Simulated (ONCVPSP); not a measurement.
# Pseudopotential generation for Pu (Z = 94): ONCV, PBE, fully relativistic.

| Property | Result |
| --- | --- |
| Element | Pu |
| Generator | ONCVPSP 4.0.1 |
| Type | optimised norm-conserving Vanderbilt (ONCV) |
| Functional | PBE |
| Relativity | fully relativistic |
| Frozen core | [Xe] 4f14 5d10 |
| Valence charge | 16 |
| Reference configuration | 5f6 6s2 6p6 7s1 7p1 |
| Partial waves | 6s+7s: rc 2.65 bohr, ncon 5, nbas 9, qcut 3.8 1/bohr, 2 projectors; 6p+7p: rc 2.30 bohr, ncon 4, nbas 8, qcut 5.6 1/bohr, 3 projectors, debl 2.4 Ha; d scattering state at 0.24 Ha: rc 2.30 bohr, ncon 4, nbas 7, qcut 3.5 1/bohr, 2 projectors, debl 2.8 Ha; 5f: rc 1.85 bohr, ncon 5, nbas 9, qcut 8.2 1/bohr, local |
| Local potential | the f channel |
| Core correction | polynomial model core, fcfact 0.65 |

Open shells are filled in proportion to 2j + 1.

All-electron outer shells of the reference configuration (PBE, scalar-relativistic, ld1.x):

```
shell  level (eV)  outermost node (bohr)  outermost maximum (bohr)
   5d     -107.46                   0.41                      0.76
   6s      -50.58                   0.75                      1.29
   6p      -23.94                   0.85                      1.56
   7s       -4.79                   1.69                      3.43
   5f       -3.48                   0.42                      0.99
   7p       -1.67                   2.17                      5.05
```

Problem. Does this generation succeed?

Solution. No. ONCVPSP 4.0.1 stopped with "oncvpsp_r: lschvkbb convergence ERROR, n= 4 l= 3": the bound-state solver with the separable projectors failed.

Run time: the ONCVPSP run behind this lasted 3.1 s of wall time on one thread (processor not recorded).
